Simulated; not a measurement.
Reactions of C₃H₅ClOSi, SMILES `O[SiH](Cl)C1=CC1`.

Isolated molecules relaxed with PBE0-D4/def2-TZVP; ΔE leaves out vibrations. CCSD(T)/CBS is the MP2 limit (def2-TZVPP, def2-QZVPP) plus CCSD(T) − MP2 in def2-TZVPP, frozen cores. This one scheme is used for every species, atoms too. For atomizations the MP2-based limit and the directly extrapolated one differ by several kJ/mol either way, and by 10 to 25 for some Ge, Se and Sn compounds, so smaller differences from it don't rank the levels. Functionals use def2-TZVPP. Open shells (•) are unrestricted, without spin–orbit coupling. Spin–orbit coupling would lower the free atoms: a little for C, Cl, O, Si. For Ge outer-core shells are correlated without core-valence functions, so the limit isn't a true one: a few kJ/mol of doubt a bond, and 10 to 20 or more in all where bonds break to atoms. Scalar relativity is left out up to krypton. Each species was taken in one conformer, which may not be the lowest.

| reaction | CCSD/CBS(def2) (kJ/mol) | B2PLYP (kJ/mol) | r2SCAN-D4 (kJ/mol) | CCSD(T)/CBS(def2) (kJ/mol) |
| --- | --- | --- | --- | --- |
| `O[SiH](Cl)C1=CC1` + CH₃OH → `CO[SiH](O)Cl` + `C1=CC1` | -88 | -87 | -85 | -85 |
| `O[SiH](Cl)C1=CC1` + `C[SiH](O)O` → `C[Si@@H](O)O[Si@H](O)Cl` + `C1=CC1` | -109 | -104 | -106 | -107 |
| `O[SiH](Cl)C1=CC1` + `[SH][GeH2][Cl]` → `O[SiH](Cl)[S][GeH2][Cl]` + `C1=CC1` | -39 | -32 | -39 | -41 |
| `O[SiH](Cl)C1=CC1` → `C=C1C[Si]1(O)Cl` | -22 | -25 | -33 | -24 |
| `O[SiH](Cl)C1=CC1` → `OC1=CC1` + `[SiH]Cl` | 399 | 386 | 403 | 400 |
| `O[SiH](Cl)C1=CC1` + `[OH][GeH3]` → `O[SiH](Cl)[O][GeH3]` + `C1=CC1` | -108 | -105 | -102 | -105 |
| `O[SiH](Cl)C1=CC1` + `C[SiH2]O` → `C[Si@@H](O)[Si@H](O)Cl` + `C1=CC1` | 47 | 50 | 44 | 47 |
| `O[SiH](Cl)C1=CC1` → 3 C• + Cl• + 5 H• + O• + Si• | 4345 | 4370 | 4445 | 4424 |
| `O[SiH](Cl)C1=CC1` → `C1=CC1` + `O[Si]Cl` | 167 | 156 | 179 | 168 |
| `O[SiH](Cl)C1=CC1` + `N[SiH](O)F` → `O[Si@H](F)N[Si@H](O)Cl` + `C1=CC1` | -52 | -49 | -50 | -52 |

Largest T1 diagnostic: 0.014, for `O[Si]Cl`.

Wall times of runs on species here (3 to 14 atoms): PBE0-D4/def2-TZVPP single point (18 runs), 0.3 to 9.5 s each on 2 to 4 threads, plus one NVIDIA H100 GPU for 4 of the runs; CCSD(T)/def2-TZVPP single point (18 runs), 1.8 s to 5.7 min each on 2 to 4 threads, plus one NVIDIA H100 GPU for 6 of the runs; CCSD(T)/def2-QZVPP single point (6 runs), 12 to 87 s each on 2 to 4 threads, plus one NVIDIA H100 GPU for 2 of the runs; PBE0-D4/def2-TZVP vibrational analysis (11 runs), 9.5 s to 4.4 min each on 2 to 4 threads. They ran on various AMD EPYC, Arm Neoverse and Intel Xeon processors (where recorded). Some hosts and some GPUs were shared, and the program was a development build.
